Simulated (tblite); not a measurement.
Run record: nudged-elastic-band run, `c1ccc(C(=O)O)o1` (2-furoic acid).

Computed with GFN2-xTB (tblite), gas phase: nudged elastic band of 9 images (0 to 8), spring 0.2 eV/Å², climbing image at the end, force threshold 0.05 eV/Å. No saddle search or frequency run followed, so the top image need not be a first-order saddle, and its height can exceed the method's true barrier by a kcal/mol or more. The command runs a driver script over a list of jobs; the input below is this job's line of settings and its coordinates in Å. «atoms» counts from 0 and names the dihedral (O8–C4–C2–O3 when counted from 1); «turn» is the rotation in degrees that makes the guess of the end point.

Command:
```bash
OMP_NUM_THREADS=1 python probes_run.py task.json out
```

Input:
```
{"job": {"kind": "neb", "xc": "GFN2-xTB", "basis": "xTB", "atoms": [7, 3, 1, 2], "turn": 180}, "charge": 0, "multiplicity": 1}
O      2.299993     1.229253    -0.425979
C      1.741592     0.213552    -0.090729
O      2.401278    -0.898007     0.262299
C      0.291563     0.058961    -0.024659
C     -0.694429     0.975662    -0.309606
C     -1.915249     0.314540    -0.082282
C     -1.584495    -0.948631     0.321746
O     -0.263635    -1.110654     0.359400
H      3.357043    -0.746071     0.202136
H     -0.539426     1.982571    -0.637053
H     -2.900383     0.715684    -0.200309
H     -2.192653    -1.787545     0.599009
```

Output:
```
image   E - E0 / eV
  0      -0.0000
  1       0.0345
  2       0.1274
  3       0.2304
  4       0.2735
  5       0.2274
  6       0.1291
  7       0.0454
  8       0.0174
```

Read off the barriers.

The highest image is 4: 0.274 eV (6.31 kcal/mol) above the start and 0.256 eV (5.91 kcal/mol) above the end. The band met its force threshold.

Which dihedral does each image have?

0: 0°, 1: 22°, 2: 45°, 3: 68°, 4: 92°, 5: 116°, 6: 139°, 7: 161°, 8: 180°.

Give the geometry of the highest image and of the end point.

Image 4:
```
atom  x, y, z in Å
O1      2.335    0.820    1.081
C2      1.762    0.159    0.261
O3      2.383   -0.532   -0.696
C4      0.278    0.031    0.148
C5     -0.619    0.783   -0.555
C6     -1.892    0.232   -0.270
C7     -1.668   -0.807    0.578
O8     -0.358   -0.936    0.835
H9      3.347   -0.433   -0.625
H10    -0.401    1.618   -1.186
H11    -2.835    0.571   -0.646
H12    -2.331   -1.505    1.051
```

Image 8:
```
atom  x, y, z in Å
O1      2.393   -0.655    1.145
C2      1.746   -0.124    0.279
O3      2.312    0.539   -0.747
C4      0.288   -0.105    0.183
C5     -0.535    0.463   -0.762
C6     -1.850    0.168   -0.359
C7     -1.731   -0.554    0.796
O8     -0.453   -0.722    1.127
H9      3.277    0.509   -0.656
H10    -0.220    1.016   -1.623
H11    -2.757    0.448   -0.854
H12    -2.469   -0.984    1.444
```

Cost: about 7 s of CPU time on one thread; the machine was shared, so the figure is rough.
